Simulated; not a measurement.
An input meant for Ga(AsH3)H3 (GaAsH₆) (charge 0, singlet).

```yaml
crystal:
  periodic: [false, false, false]
  atoms:
    - {symbol: Ga, position_ang: [-0.004572, 0.011263, -1.584887]}
    - {symbol: As, position_ang: [0.002884, -0.003850, 1.121165]}
    - {symbol: H, position_ang: [0.770544, 1.041309, 1.901008]}
    - {symbol: H, position_ang: [0.536479, -1.203310, 1.873480]}
    - {symbol: H, position_ang: [-1.290611, 0.121291, 1.896279]}
    - {symbol: H, position_ang: [1.562446, -0.017217, -1.739428]}
    - {symbol: H, position_ang: [-0.764428, 1.382647, -1.731787]}
    - {symbol: H, position_ang: [-0.812731, -1.332143, -1.735821]}
basis:
  gaussian: {orbitals: STO-3G}
magnetization: {spin_polarized: true, initial_magnetization: 1}
hamiltonian: {xc: {name: PBE0}}
correlation: {method: rpa}
scf: {omitted_lower_state_checks: [starts]}
```

```sh
$ dft run in.yaml --threads 4 --pin off --events-out ev --progress --plain --max-ram 3916MiB
```

It prints (some lines left out):

```
Error: a molecule whose nuclei and cores have a total charge of 70 cannot have a net charge of 0 together with 1 unpaired electrons
```

Question: What is wrong with this run?

Answer: The number of unpaired electrons doesn't fit the electron count. The input was rejected before any iteration.

Cost: the run behind this (8 atoms in its input) lasted 0.05 s of wall time on 4 threads of Intel Xeon 6975P-C. The host was shared, and the program was a development build.
